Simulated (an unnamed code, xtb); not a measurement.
One start relaxed at several levels (xtb for GFN2-xTB, else the unnamed code in def2-TZVP with def2 ECPs; the unnamed code runs restricted): Pb2Br2, start arrangement: two intended bridges, planar ring.

```xyz
4

Pb    -0.6165    -1.3068    -1.3755
Pb     0.6165     1.3068     1.3755
Br    -0.1091     1.5207    -1.3959
Br     0.1091    -1.5207     1.3959
```
Charge 0, spin multiplicity 1.

Bonds are judged by distance (1.2 times the sum of covalent radii, 1.32 for bridging hydrogen, 1.5 where pieces are held stiffly; atoms across a flat four-ring of two O, N, S or halogen bridges, and doubly bridged s-block atoms, are not joined).

```json
[
 {"level": "GFN2-xTB", "first stationary point": "minimum", "lowering from it (kcal/mol)": "0.0", "final structure": "network as at the start; planar, 4 bonds (2 Br with 2 neighbours, 2 Pb with 2 neighbours)", "point group": "D2h", "Br–Pb bonds (Å)": "2.773", "lowest mode (cm⁻¹)": "67", "rough cost (core-s, shared machine)": "-"},
 {"level": "PBE0-D3(BJ)", "first stationary point": "minimum", "lowering from it (kcal/mol)": "0.0", "final structure": "network as at the start; planar, 4 bonds (2 Br with 2 neighbours, 2 Pb with 2 neighbours)", "point group": "D2h", "Br–Pb bonds (Å)": "2.785", "lowest mode (cm⁻¹)": "61", "rough cost (core-s, shared machine)": "100"}
]
```

Spin–orbit coupling is left out, which matters for heavy atoms.
GFN2-xTB: Another start of this set ends 31.2 kcal/mol lower at this level (three-dimensional, 5 bonds (2 Br with 2 neighbours, 2 Pb with 3 neighbours); C2v).
PBE0-D3(BJ): Another start of this set ends 37.7 kcal/mol lower at this level (three-dimensional, 5 bonds (2 Br with 2 neighbours, 2 Pb with 3 neighbours); C2v).
